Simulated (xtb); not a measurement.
C2H3, charge +1, singlet, at a GFN2-xTB geometry (a state made from the parent by changing its charge), atoms displaced at random by about 0.05 Å a coordinate; GFN1-xTB run with xtb.

Input for xtb:
```
$ xtb mol.xyz --gfn 1 --chrg 1 --opt --json

# file mol.xyz
5

C      0.68890054    -0.07560630     0.10031347
C     -0.48697723    -0.08737408     0.07241659
H      1.63333167    -0.27039932     0.06452739
H     -1.14139502     1.05358540    -0.11125522
H     -1.35232819    -0.63533586    -0.05118881
```

What the program printed (banner, timings and long lists left out):

```
   ID    Z sym.   atoms
    1    6 C      1, 2
    2    1 H      3-5

           -------------------------------------------------
          |                Calculation Setup                |
           -------------------------------------------------

           -------------------------------------------------
          |                 G F N 1 - x T B                 |
           -------------------------------------------------

          ...................................................
          :                      SETUP                      :
          :.................................................:
          :  # basis functions                  14          :
          :  # atomic orbitals                  14          :
          :  # shells                           10          :
          :  # electrons                        10          :
          :  # halogen bonds                     0          :
          :  max. iterations                   250          :
          :  Hamiltonian                  GFN1-xTB          :
          :  restarted?                      false          :
          :  GBSA solvation                  false          :
          :  PC potential                    false          :
          :  electronic temp.          300.0000000     K    :
          :  accuracy                    1.0000000          :
          :  -> integral cutoff          0.2500000E+02      :
          :  -> integral neglect         0.1000000E-07      :
          :  -> SCF convergence          0.1000000E-05 Eh   :
          :  -> wf. convergence          0.2000000E-04 e    :
          :  Broyden damping             0.4000000          :
          :  net charge                          1          :
          :  unpaired electrons                  0          :
          ...................................................

 iter      E             dE          RMSdq      gap      omega  full diag
   1     -5.3442003 -0.534420E+01  0.758E+00    3.93       0.0  T
   2     -5.3514073 -0.720702E-02  0.452E+00    3.84       1.0  T
   3     -5.3433615  0.804575E-02  0.182E+00    3.97       1.0  T
   4     -5.3542362 -0.108747E-01  0.145E-01    3.86       1.0  T
   5     -5.3542736 -0.373979E-04  0.119E-02    3.86       3.8  T
   6     -5.3542740 -0.431358E-06  0.337E-03    3.86      13.3  T
   7     -5.3542741 -0.268036E-07  0.110E-03    3.87      40.6  T
   8     -5.3542741 -0.410221E-08  0.891E-05    3.87     501.9  T
   9     -5.3542741  0.124691E-10  0.637E-05    3.87     702.3  T

   *** convergence criteria satisfied after 9 iterations ***

         :::::::::::::::::::::::::::::::::::::::::::::::::::::
         ::                     SUMMARY                     ::
         :::::::::::::::::::::::::::::::::::::::::::::::::::::
         :: total energy              -5.157542693021 Eh    ::
         :: gradient norm              0.200941547652 Eh/a0 ::
         :: HOMO-LUMO gap              3.865208631641 eV    ::
         ::.................................................::
         :: SCC energy                -5.354274074583 Eh    ::
         :: -> electrostatic           0.153344411712 Eh    ::
         :: repulsion energy           0.197444539563 Eh    ::
         :: dispersion energy         -0.000713158001 Eh    ::
         :: halogen bond corr.         0.000000000000 Eh    ::
         :: add. restraining           0.000000000000 Eh    ::
         :: total charge               1.000000000000 e     ::
         :::::::::::::::::::::::::::::::::::::::::::::::::::::

      -----------------------------------------------------------
     |                   =====================                   |
     |                        A N C O P T                        |
     |                   =====================                   |
     |               Approximate Normal Coordinate               |
     |                Rational Function Optimizer                |
      -----------------------------------------------------------
      -----------------------------------------------------------
     |                   =====================                   |
     |                        A N C O P T                        |
     |                   =====================                   |
     |               Approximate Normal Coordinate               |
     |                Rational Function Optimizer                |
      -----------------------------------------------------------

          ...................................................
          :                      SETUP                      :
          :.................................................:
          :   optimization level            normal          :
          :   max. optcycles                   200          :
          :   ANC micro-cycles                  20          :
          :   degrees of freedom                 9          :
          :.................................................:
          :   RF solver                   davidson          :
          :   write xtbopt.log                true          :
          :   linear?                        false          :
          :   energy convergence         0.5000000E-05 Eh   :
          :   grad. convergence          0.1000000E-02 Eh/α :
          :   maxmium RF displ.          1.0000000          :
          :   Hlow (freq-cutoff)         0.1000000E-01      :
          :   Hmax (freq-cutoff)         5.0000000          :
          :   S6 in model hess.         20.0000000          :
          ...................................................

generating ANC from exact Hessian ...
Using Lindh-Hessian (1995)
 Shifting diagonal of input Hessian by    8.6267094221547207E-003
 Lowest  eigenvalues of input Hessian
    0.000000    0.000000    0.000000    0.000000    0.000000    0.000000
    0.010000    0.017087    0.078736    0.174818    0.301799    0.579269
    1.019851    1.361389    2.709094
 Highest eigenvalues
[...]
 * total energy  :    -5.1969215 Eh     change       -0.8171922E-03 Eh
 * total energy  :    -5.1967229 Eh     change        0.1986790E-03 Eh
 * total energy  :    -5.1979335 Eh     change       -0.1210638E-02 Eh
 * total energy  :    -5.1982765 Eh     change       -0.3429728E-03 Eh
 * total energy  :    -5.1985023 Eh     change       -0.2258454E-03 Eh
 * total energy  :    -5.1985507 Eh     change       -0.4837185E-04 Eh
 * total energy  :    -5.1985789 Eh     change       -0.2819281E-04 Eh
 * total energy  :    -5.1986055 Eh     change       -0.2659203E-04 Eh
 * total energy  :    -5.1986292 Eh     change       -0.2371369E-04 Eh
 * total energy  :    -5.1986659 Eh     change       -0.3675639E-04 Eh
 * total energy  :    -5.1986757 Eh     change       -0.9717842E-05 Eh
 * total energy  :    -5.1986809 Eh     change       -0.5269870E-05 Eh
 * total energy  :    -5.1986822 Eh     change       -0.1242125E-05 Eh
   *** GEOMETRY OPTIMIZATION CONVERGED AFTER 18 ITERATIONS ***
[...]
          |                Final Singlepoint                |
           -------------------------------------------------

          ...................................................
          :                      SETUP                      :
          :.................................................:
          :  # basis functions                  14          :
          :  # atomic orbitals                  14          :
          :  # shells                           10          :
          :  # electrons                        10          :
          :  # halogen bonds                     0          :
          :  max. iterations                   250          :
          :  Hamiltonian                  GFN1-xTB          :
          :  restarted?                      false          :
          :  GBSA solvation                  false          :
          :  PC potential                    false          :
          :  electronic temp.          300.0000000     K    :
          :  accuracy                    1.0000000          :
          :  -> integral cutoff          0.2500000E+02      :
          :  -> integral neglect         0.1000000E-07      :
          :  -> SCF convergence          0.1000000E-05 Eh   :
          :  -> wf. convergence          0.2000000E-04 e    :
          :  Broyden damping             0.4000000          :
          :  net charge                          1          :
          :  unpaired electrons                  0          :
          ...................................................

 iter      E             dE          RMSdq      gap      omega  full diag
   1     -5.3282318 -0.532823E+01  0.304E-07    3.40       0.0  T
   2     -5.3282318  0.532907E-14  0.121E-07    3.40  100000.0  T
   3     -5.3282318  0.106581E-13  0.830E-08    3.40  100000.0  T

   *** convergence criteria satisfied after 3 iterations ***

         :::::::::::::::::::::::::::::::::::::::::::::::::::::
         ::                     SUMMARY                     ::
         :::::::::::::::::::::::::::::::::::::::::::::::::::::
         :: total energy              -5.198682179534 Eh    ::
         :: gradient norm              0.000122320664 Eh/a0 ::
         :: HOMO-LUMO gap              3.403192445691 eV    ::
         ::.................................................::
         :: SCC energy                -5.328231779105 Eh    ::
         :: -> electrostatic           0.152702883300 Eh    ::
         :: repulsion energy           0.130249851410 Eh    ::
         :: dispersion energy         -0.000700251839 Eh    ::
         :: halogen bond corr.         0.000000000000 Eh    ::
         :: add. restraining           0.000000000000 Eh    ::
         :: total charge               1.000000000000 e     ::
         :::::::::::::::::::::::::::::::::::::::::::::::::::::

           -------------------------------------------------
          |                Property Printout                |
           -------------------------------------------------

    * Orbital Energies and Occupations

         #    Occupation            Energy/Eh            Energy/eV
      -------------------------------------------------------------
         1        2.0000           -0.9619675             -26.1765
         2        2.0000           -0.8980478             -24.4371
         3        2.0000           -0.8434744             -22.9521
         4        2.0000           -0.8370645             -22.7777
         5        2.0000           -0.7844120             -21.3449 (HOMO)
         6                         -0.6593470             -17.9417 (LUMO)
         7                         -0.5424626             -14.7612
         8                         -0.4005223             -10.8988
         9                         -0.3667810              -9.9806
        10                         -0.3445430              -9.3755
        11                         -0.1176830              -3.2023
        12                          0.0280069               0.7621
        13                          0.0569925               1.5508
        14                          0.7303511              19.8739
      -------------------------------------------------------------
                  HL-Gap            0.1250650 Eh            3.4032 eV
             Fermi-level           -0.7218795 Eh          -19.6433 eV

  Mulliken/CM5 charges         n(s)   n(p)   n(d)
     1C     0.27748  0.21959   1.220  2.502  0.000
     2C     0.02988 -0.06628   1.075  2.895  0.000
     3H     0.20175  0.25369   0.798  0.000  0.000
     4H     0.24545  0.29649   0.755  0.000  0.000
     5H     0.24545  0.29650   0.755  0.000  0.000

Wiberg/Mayer (AO) data.
largest (>0.10) Wiberg bond orders for each atom

 ---------------------------------------------------------------------------
     #   Z sym  total        # sym  WBO       # sym  WBO       # sym  WBO
 ---------------------------------------------------------------------------
     1   6 C    3.567 --     2 C    2.386     3 H    0.940     5 H    0.121
                             4 H    0.121
     2   6 C    3.980 --     1 C    2.386     4 H    0.794     5 H    0.794
     3   1 H    0.954 --     1 C    0.940
     4   1 H    0.937 --     2 C    0.794     1 C    0.121
     5   1 H    0.937 --     2 C    0.794     1 C    0.121
 ---------------------------------------------------------------------------

Topologies differ in total number of bonds
Writing topology from bond orders to xtbtopo.mol

 dipole moment from electron density (au)
     X       Y       Z
  -0.1654  -0.0176   0.0320  total (Debye):    0.431

optimized geometry written to: xtbopt.xyz

           -------------------------------------------------
          | TOTAL ENERGY               -5.198682179534 Eh   |
          | GRADIENT NORM               0.000122320664 Eh/α |
          | HOMO-LUMO GAP               3.403192445691 eV   |
           -------------------------------------------------
```
